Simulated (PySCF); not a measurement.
[Ti(CH3)(SH)3], neutral singlet in the gas phase. 

Cartesian coordinates (Å):
```xyz
11

Ti     0.2839     0.2760    -0.1210
C     -1.6978    -0.1536     0.2684
H     -1.7623    -1.0201     0.9627
H     -2.2179    -0.4054    -0.6819
H     -2.1905     0.7280     0.7340
S      1.2721    -1.5759    -1.0044
H      0.2077    -1.6165    -1.8682
S      0.3796     2.0028    -1.6024
H     -0.4951     2.6448    -0.7636
S      1.3035     0.8599     1.8299
H      0.7484    -0.2789     2.3547
```
Charge 0, spin multiplicity 1.

All levels are single points at this geometry (BP86-D3(BJ)/def2-SVP); Pople sets use spherical d functions. Orbital energies aren't observables, and empty levels follow the basis.

B3LYP/3-21G in PySCF gives dipole (D) = 3.83.

Q: Estimate the dipole (D) from each of these levels: B3LYP-D3(BJ)/def2-TZVP in PySCF; TPSSh-D3(BJ)/def2-TZVP in PySCF; BP86/6-31G* (LANL2DZ on Ti) in PySCF; M06-2X/6-31G* (LANL2DZ on Ti) in PySCF; PBE/6-31G* (LANL2DZ on Ti) in PySCF.

A: 
```
level                                   dipole (D)
--------------------------------------  ----------
B3LYP-D3(BJ)/def2-TZVP in PySCF               2.15
TPSSh-D3(BJ)/def2-TZVP in PySCF               2.16
BP86/6-31G* (LANL2DZ on Ti) in PySCF          2.76
M06-2X/6-31G* (LANL2DZ on Ti) in PySCF        3.10
PBE/6-31G* (LANL2DZ on Ti) in PySCF           2.78
```
